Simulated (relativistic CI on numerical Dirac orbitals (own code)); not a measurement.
## Forbidden transitions in Pa XLII

Computed by Dirac-Coulomb-Breit CI, separate exchange-only KLI orbitals for each configuration, a model potential for QED, unscaled Slater integrals (own radial code, finite nucleus).

CI space (outside the closed core [Ar] 3d10): 4s²4p⁶4d¹⁰4f⁴, 4s²4p⁶4d¹⁰4f³5s, 4s²4p⁵4d¹⁰4f⁵, 4s²4p⁶4d¹⁰4f²5s², 4s4p⁶4d¹⁰4f⁵, 4s²4p⁶4d¹⁰4f²5s5p, 4s²4p⁶4d¹⁰4f³5d, 4s²4p⁶4d¹⁰4f²5p², 4s²4p⁶4d⁹4f³5s², 4s²4p⁶4d¹⁰4f³6s. Levels of other configurations are missing.

| λ vac (nm) | Lower | Upper | Type | A (s⁻¹) | gf | Branching (%) |
| --- | --- | --- | --- | --- | --- | --- |
| 46.473 | 4s²4p⁶4d¹⁰4f⁴ ⁵I4 [1] | 4s²4p⁶4d¹⁰4f⁴ ⁵G4 [20] | M1 | 1.36e+03 | 3.96e-07 | 14.8 |
| 61.722 | 4s²4p⁶4d¹⁰4f⁴ ⁵I4 [1] | 4s²4p⁶4d¹⁰4f⁴ ³G5 [14] | M1 | 2.05e+03 | 1.29e-06 | 42.2 |
| 67.082 | 4s²4p⁶4d¹⁰4f⁴ ⁵I5 [3] | 4s²4p⁶4d¹⁰4f⁴ ⁵G5 [23] | M1 | 5.39e+03 | 4.00e-06 | 25.4 |
| 69.130 | 4s²4p⁶4d¹⁰4f⁴ ⁵I5 [3] | 4s²4p⁶4d¹⁰4f⁴ ³H4 [21] | M1 | 9.59e+03 | 6.19e-06 | 20.0 |
| 72.300 | 4s²4p⁶4d¹⁰4f⁴ ⁵I4 [1] | 4s²4p⁶4d¹⁰4f⁴ ⁵G3 [11] | M1 | 1.91e+03 | 1.05e-06 | 9.0 |
| 77.269 | 4s²4p⁶4d¹⁰4f⁴ ⁵I4 [1] | 4s²4p⁶4d¹⁰4f⁴ ³G3 [8] | M1 | 5.60e+03 | 3.51e-06 | 73.9 |
| 85.012 | 4s²4p⁶4d¹⁰4f⁴ ⁵I4 [4] | 4s²4p⁶4d¹⁰4f⁴ ⁵G5 [23] | M1 | 1.26e+04 | 1.50e-05 | 59.4 |
| 87.794 | 4s²4p⁶4d¹⁰4f⁴ ⁵I6 [5] | 4s²4p⁶4d¹⁰4f⁴ ⁵G5 [23] | M1 | 2.01e+03 | 2.56e-06 | 9.5 |
| 88.329 | 4s²4p⁶4d¹⁰4f⁴ ⁵I4 [4] | 4s²4p⁶4d¹⁰4f⁴ ³H4 [21] | M1 | 2.63e+04 | 2.77e-05 | 54.8 |
| 90.980 | 4s²4p⁶4d¹⁰4f⁴ ⁵F1 [6] | 4s²4p⁶4d¹⁰4f⁴ ⁵F2 [22] | M1 | 1.16e+04 | 7.17e-06 | 39.4 |
| 91.537 | 4s²4p⁶4d¹⁰4f⁴ ⁵I4 [1] | 4s²4p⁶4d¹⁰4f⁴ ⁵I4 [4] | M1 | 1.89e+04 | 2.13e-05 | 98.4 |
| 92.695 | 4s²4p⁶4d¹⁰4f⁴ ⁵I5 [3] | 4s²4p⁶4d¹⁰4f⁴ ⁵I6 [15] | M1 | 3.81e+04 | 6.38e-05 | 91.4 |
| 102.93 | 4s²4p⁶4d¹⁰4f⁴ ³G3 [8] | 4s²4p⁶4d¹⁰4f⁴ ⁵F2 [22] | M1 | 6.59e+03 | 5.24e-06 | 22.4 |
| 103.02 | 4s²4p⁶4d¹⁰4f⁴ ⁵G2 [10] | 4s²4p⁶4d¹⁰4f⁴ ³G3 [25] | M1 | 2.10e+04 | 2.34e-05 | 64.9 |
| 104.27 | 4s²4p⁶4d¹⁰4f⁴ ³F2 [2] | 4s²4p⁶4d¹⁰4f⁴ ³P2 [13] | M1 | 3.68e+03 | 3.00e-06 | 96.8 |
| 107.48 | 4s²4p⁶4d¹⁰4f⁴ ³G3 [8] | 4s²4p⁶4d¹⁰4f⁴ ³H4 [21] | M1 | 8.45e+03 | 1.32e-05 | 17.6 |
| 111.64 | 4s²4p⁶4d¹⁰4f⁴ ³F2 [2] | 4s²4p⁶4d¹⁰4f⁴ ⁵G3 [11] | M1 | 1.92e+04 | 2.51e-05 | 90.6 |
| 112.20 | 4s²4p⁶4d¹⁰4f⁴ ⁵I6 [5] | 4s²4p⁶4d¹⁰4f⁴ ⁵I7 [17] | M1 | 1.48e+04 | 4.20e-05 | 65.6 |
| 112.65 | 4s²4p⁶4d¹⁰4f⁴ ³K7 [7] | 4s²4p⁶4d¹⁰4f⁴ ³M8 [19] | M1 | 5.91e+03 | 1.91e-05 | 32.4 |
| 113.31 | 4s²4p⁶4d¹⁰4f⁴ ⁵G3 [11] | 4s²4p⁶4d¹⁰4f⁴ ⁵F2 [22] | M1 | 5.25e+03 | 5.05e-06 | 17.9 |
| 119.02 | 4s²4p⁶4d¹⁰4f⁴ ³F2 [2] | 4s²4p⁶4d¹⁰4f⁴ ⁵G2 [10] | M1 | 8.19e+03 | 8.70e-06 | 99.3 |
| 122.64 | 4s²4p⁶4d¹⁰4f⁴ ³M8 [9] | 4s²4p⁶4d¹⁰4f⁴ ³M8 [19] | M1 | 1.23e+04 | 4.73e-05 | 67.6 |
| 128.53 | 4s²4p⁶4d¹⁰4f⁴ ⁵I4 [1] | 4s²4p⁶4d¹⁰4f⁴ ⁵I5 [3] | M1 | 1.96e+04 | 5.35e-05 | 100.0 |
| 128.73 | 4s²4p⁶4d¹⁰4f⁴ ³K7 [7] | 4s²4p⁶4d¹⁰4f⁴ ⁵I7 [17] | M1 | 7.68e+03 | 2.86e-05 | 34.0 |
| 130.10 | 4s²4p⁶4d¹⁰4f⁴ ⁵G3 [11] | 4s²4p⁶4d¹⁰4f⁴ ⁵G4 [20] | M1 | 5.35e+03 | 1.22e-05 | 58.4 |
| 137.53 | 4s²4p⁶4d¹⁰4f⁴ ⁵I6 [5] | 4s²4p⁶4d¹⁰4f⁴ ⁵I6 [15] | M1 | 3.56e+03 | 1.31e-05 | 8.5 |
| 145.30 | 4s²4p⁶4d¹⁰4f⁴ ³P0 [12] | 4s²4p⁶4d¹⁰4f⁴ ⁵D1 [18] | M1 | 9.60e+03 | 9.12e-06 | 82.4 |
| 147.24 | 4s²4p⁶4d¹⁰4f⁴ ³F2 [2] | 4s²4p⁶4d¹⁰4f⁴ ⁵F1 [6] | M1 | 7.52e+03 | 7.34e-06 | 100.0 |
| 189.50 | 4s²4p⁶4d¹⁰4f⁴ ⁵I4 [4] | 4s²4p⁶4d¹⁰4f⁴ ³G5 [14] | M1 | 1.47e+03 | 8.72e-06 | 30.3 |
| 284.34 | 4s²4p⁶4d¹⁰4f⁴ ⁵I5 [3] | 4s²4p⁶4d¹⁰4f⁴ ⁵I6 [5] | M1 | 1.45e+03 | 2.29e-05 | 100.0 |

Terms are leading LS components. Brackets give the number of a level in order of energy, since labels repeat. The list gives strong lines, with weight on those to low levels, among the lowest 200 of 2929 levels, so that lines to higher ones, which can be the strongest, are missing. Levels whose partners in the same complex of configurations lie outside the list can be far off, and so can their lines. Rates are taken at the computed energies, electric ones in the length gauge.

At this charge energies of transitions that change n are usually good to better than 1 %, and those within a shell (Δn = 0) to a few per cent.

LS names give the leading component of a level, which can be under half, so a name can repeat, a term be missing and a line seem to break the LS rules.

Run time: the calculation behind this took 3 s of wall time on one thread (processor not recorded).
